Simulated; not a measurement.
**Pulling the pair apart**

The pair of SiH4O (SMILES [SiH3]O, atoms 1–6) and CF4 (SMILES FC(F)(F)F, atoms 7–11), both closed shells, in one local arrangement (a lower one may exist), relaxed at PBE0-D4/def2-TZVP:

| atom | x (Å) | y (Å) | z (Å) |
| --- | --- | --- | --- |
| Si1 | -0.2308 | -0.2232 | -2.0100 |
| O2 | 0.9734 | 0.3043 | -1.0140 |
| H3 | -0.7073 | -1.5795 | -1.6241 |
| H4 | -1.3307 | 0.7576 | -1.8714 |
| H5 | 0.2214 | -0.2815 | -3.4274 |
| H6 | 1.7787 | -0.2127 | -0.9761 |
| F7 | 0.2699 | 1.4739 | 1.9345 |
| C8 | -0.1394 | 0.2496 | 2.1809 |
| F9 | -1.1255 | -0.0652 | 1.3645 |
| F10 | 0.8586 | -0.5969 | 2.0154 |
| F11 | -0.5684 | 0.1734 | 3.4277 |

CF4 is shifted rigidly along the line between the mean atom positions of the two fragments (negative: closer). Counterpoise interaction energies in kJ/mol. Basis: def2-TZVPPD; cores frozen in the correlated methods. B3LYP uses VWN-RPA correlation.

```csv
shift (Å),B3LYP-D4,MP2,HF
-0.35,-3.2,-0.8,7.6
0.00,-6.3,-4.6,0.4
0.17,-5.9,-4.6,-0.6
0.87,-2.6,-2.5,-1.0
3.49,0.3,-0.2,-0.1
```

At the largest shift the D4 term itself is slightly repulsive (B3LYP-D4 +3.4 meV): a quirk of that model, not of the functional.

(1) What does CCSD(T) give at these shifts? (To be estimated.)

The T1 diagnostic stays at or below 0.012.

Answers

(1) Computed: -1.9, -5.4, -5.2, -2.7, -0.2 kJ/mol. For zero shift, CCSD(T) at an estimated basis limit (MP2 extrapolated from triple and quadruple zeta, plus CCSD(T) − MP2 in triple zeta) gives -6.0 kJ/mol. These are counterpoise interaction energies, counted from the two frozen fragments.

For scale, one of the runs: CCSD(T)/def2-TZVPPD, 353 basis functions, launched by `dft run in.yaml --threads 2 --pin off --events-out ev --progress --plain --max-ram 22528MiB --backend cuda --devices 0, --max-vram 18GiB`. Hardware: 2 CPU threads of an AMD EPYC 7R13 and a share of one NVIDIA H100, shared host. Wall time 20 s; peak host memory 0.86 GiB.
